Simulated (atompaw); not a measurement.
## Building the PAW (atompaw) potential for Ce (LDA (PW92), scalar-relativistic).

atompaw 4.2.0.5 was run on this input:

```
Ce 58
LDA-PW scalarrelativistic loggrid 2001 logderivrange -5 5 251
6 6 5 4 0 0
6 0 1
6 1 1
5 2 1
4 3 1
0 0 0
c
c
c
c
v
v
c
c
c
v
v
c
c
v
v
3
3.00 2.75 2.85 2.30
n
n
y
2.9
n
y
0.05
n
custom rrkj gramschmidtortho sinc
4 1 troulliermartins
2.10
2.25
1.95
2.45
3.00
3.00
2.05
2.05
PWSCFOUT
UPFDX 0.0125d0 UPFXMIN -7.d0 UPFZMESH 58.d0
END
```

Command:

```bash
atompaw < Ce.input > Ce.log
```

Resulting log (summary file):

```
Completed calculations for Ce (AE)

 Exchange-correlation type: LDA, Perdew-Wang correlation

 Radial integration grid is logarithmic
 r0 =   1.1590330E-04 h =   6.7223912E-03   n =      2001 rmax =   8.0000000E+01

 Scalar relativistic calculation

 AEatom converged in  35 iterations
   nz     =  58.00
   delta  =       9.944599515392E-16

 All Electron Orbital energies:
  n  l      occupancy      energy
  1  0      2.0000000E+00 -2.9569268E+03
  2  0      2.0000000E+00 -4.7359746E+02
  3  0      2.0000000E+00 -1.0201326E+02
  4  0      2.0000000E+00 -2.0680472E+01
  5  0      2.0000000E+00 -3.0772810E+00
  6  0      1.0000000E+00 -3.3320924E-01
  2  1      6.0000000E+00 -4.2437307E+02
  3  1      6.0000000E+00 -8.6356923E+01
  4  1      6.0000000E+00 -1.5565291E+01
  5  1      6.0000000E+00 -1.7950669E+00
  6  1      1.0000000E+00 -1.4223616E-01
  3  2      1.0000000E+01 -6.4058561E+01
  4  2      1.0000000E+01 -8.2014895E+00
  5  2      1.0000000E+00 -3.0105688E-01
  4  3      1.0000000E+00 -4.9619255E-01

 Total energy
   Total                    :   -17707.58755650858075

 ---
 Completed calculations for Ce (SC)

 Exchange-correlation type: LDA, Perdew-Wang correlation

 Radial integration grid is logarithmic
 r0 =   1.1590330E-04 h =   6.7223912E-03   n =      2001 rmax =   8.0000000E+01

 Scalar relativistic calculation

 SCatom converged in   4 iterations
   nz     =  58.00
   delta  =       1.118592156926E-15

 Valence Electron Orbital energies:
  n  l      occupancy      energy
   5  0      2.0000000E+00 -3.0772810E+00
   6  0      1.0000000E+00 -3.3320924E-01
   5  1      6.0000000E+00 -1.7950669E+00
   6  1      1.0000000E+00 -1.4223616E-01
   5  2      1.0000000E+00 -3.0105688E-01
   4  3      1.0000000E+00 -4.9619255E-01

 Total energy
   Total                    :   -17707.58755650434978
   Valence                  :     -468.18319637283878

 PAW parameters:
       lmax =            3
         rc =    3.0085632617919149
        irc =         1513
   rc_shape =    2.7567929764181640
    rc_vloc =    2.8510330002164754
    rc_core =    2.3146947875658537
   Vloc: Norm-conserving Troullier-Martins with l= 4;e=   1.0000E+00
   Projector type: RRKJ pseudization + Gram-Schmidt ortho.
   Sinc^2 compensation charge shape zeroed at   2.7568E+00

 Number of basis functions     8
 No.   n  nodes  l      Energy         Cp coeff         Occ
  1    5    4    0   -0.3077281E+01  0.1000000E+01  0.2000000E+01
  2    6    5    0   -0.3332092E+00  0.6217101E-01  0.1000000E+01
  3    5    3    1   -0.1795067E+01  0.1000000E+01  0.6000000E+01
  4    6    4    1   -0.1422362E+00 -0.5292000E-01  0.1000000E+01
  5    5    2    2   -0.3010569E+00  0.1000000E+01  0.1000000E+01
  6  999    3    2    0.2900000E+01  0.2994200E+01  0.0000000E+00
  7    4    0    3   -0.4961926E+00  0.1000000E+01  0.1000000E+01
  8  999    1    3    0.5000000E-01  0.3467352E+00  0.0000000E+00

 Eigenvalues of overlap operator (in the basis of projectors):
    1        1.74607750E-01
    2        2.81243509E-01
    3        1.02893991E+00
    4        1.09550835E+00
    5        3.34553592E+00
    6        3.80711955E+00
    7        2.16469798E+01
    8        1.41125978E+02

 Orbital leakage outside PAW augmentation regions
   orb  is_core?  %out_of_sphere
   1 0    T           0.00
   2 0    T           0.00
   3 0    T           0.00
   4 0    T           0.00
   5 0    F           0.89
   6 0    F          81.27
   2 1    T           0.00
   3 1    T           0.00
   4 1    T           0.00
   5 1    F           3.78
   6 1    F          94.09
   3 2    T           0.00
   4 2    T           0.00
   5 2    F          37.22
   4 3    F           1.52

 Summary of PAW energies
   Total valence energy     :   -468.18319495711256
   Smooth energy            :     -1.91997016903573
   One center               :   -466.26322478807685
   Smooth kinetic           :     25.56324128997433
   Vloc energy              :    -17.82741756277215
   Smooth exch-corr         :    -13.60793012112056
   One-center xc            :   -391.49647379079516
```

The run took about 14 s on one core of a shared server CPU.
